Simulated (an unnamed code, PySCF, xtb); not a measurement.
Gas-phase reaction R1 + R2 → P1, each structure at its B3LYP-D3(BJ)/def2-TZVP stationary point, reached from a drawn start (curvature not checked).
R1: HCl (SMILES Cl), charge 0, multiplicity 1.
R2: NH3 (SMILES N), charge 0, multiplicity 1.
P1, ClH4N (SMILES Cl.N) (charge 0, multiplicity 1):
| atom | x (Å) | y (Å) | z (Å) |
|---|---|---|---|
| N | 0.0001 | 0.0000 | -0.6225 |
| H | 0.9485 | 0.0000 | -0.9805 |
| H | -0.4742 | 0.8214 | -0.9804 |
| H | -0.4742 | -0.8214 | -0.9804 |
| H | -0.0001 | 0.0000 | 1.1107 |
| Cl | -0.0002 | 0.0000 | 2.4528 |

P less R. No zero-point or thermal terms. One arrangement of each flexible species, with no search for the lowest. No counterpoise correction.

Frozen-core correlation throughout. CBS: X⁻³ extrapolation of the correlation energy, Hartree–Fock from the larger set.

Programs: unnamed code (Gaussian orbitals); PySCF for the D3/D4 terms; xtb for the GFN methods. Each number belongs to the level named beside it.

The comparison value is -8.31 kcal/mol (MP2/CBS(aug-cc-pV(T+d)Z, aug-cc-pV(Q+d)Z) + ΔCCSD(T)/aug-cc-pV(T+d)Z). It is a level with limits of its own, not the exact answer.

Problem. Order these levels by how close they come to the comparison value for the reaction energy, closest first: r2SCAN-D3(BJ)/def2-TZVPPD, GFN2-xTB, revPBE-D3(BJ)/def2-TZVPPD, B3LYP/def2-TZVPPD, HF/aug-cc-pV(Q+d)Z. Give each level's value less the comparison value.

Solution. B3LYP/def2-TZVPPD (-0.14 kcal/mol), GFN2-xTB (-0.97 kcal/mol), revPBE-D3(BJ)/def2-TZVPPD (-1.92 kcal/mol), r2SCAN-D3(BJ)/def2-TZVPPD (-2.31 kcal/mol), HF/aug-cc-pV(Q+d)Z (4.41 kcal/mol)

The unnamed code is a quantum-chemistry and plane-wave program.
